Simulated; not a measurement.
Cf0.75+, configuration [Hg] 5f10 6p(up 3, down 2.25) 7s2 (fractional occupations, a model configuration). Calculated with a radial shooting solver on a logarithmic mesh with Libxc functionals: non-relativistic Kohn-Sham, TPSS, spin-polarised, spherical densities, point nucleus; open shells are filled with parallel spins first (spin-orbit coupling, left out, can overturn this in heavy ions); meta-GGA in the generalised Kohn-Sham scheme; relativity is left out, which matters for an element this heavy.

Unscreened Slater integrals over Kohn-Sham orbitals (hartree). They are taken over the spin-up orbitals.

| integral | value |
|---|---|
| F0(7s,7s) | 0.22014 |
| F0(7s,5f) | 0.28187 |
| G3(7s,5f) | 0.010249 |
| F0(7s,6p) | 0.27150 |
| G1(7s,6p) | 0.017825 |
| F0(5f,5f) | 0.85190 |
| F2(5f,5f) | 0.42459 |
| F4(5f,5f) | 0.27784 |
| F6(5f,5f) | 0.20426 |
| F0(5f,6p) | 0.60879 |
| F2(5f,6p) | 0.24522 |
| G2(5f,6p) | 0.13533 |
| G4(5f,6p) | 0.10335 |
| F0(6p,6p) | 0.52106 |
| F2(6p,6p) | 0.28607 |

Derived for the open shells (J is the average intra-shell exchange parameter used in DFT+U). 5f: F4/F2 = 0.654, F6/F2 = 0.481, J = (286 F2 + 195 F4 + 250 F6)/6435 = 0.03523 hartree. 6p: J = F2/5 = 0.05721 hartree.

The calculation behind this took 0.3 s of wall time on one thread (processor not recorded).
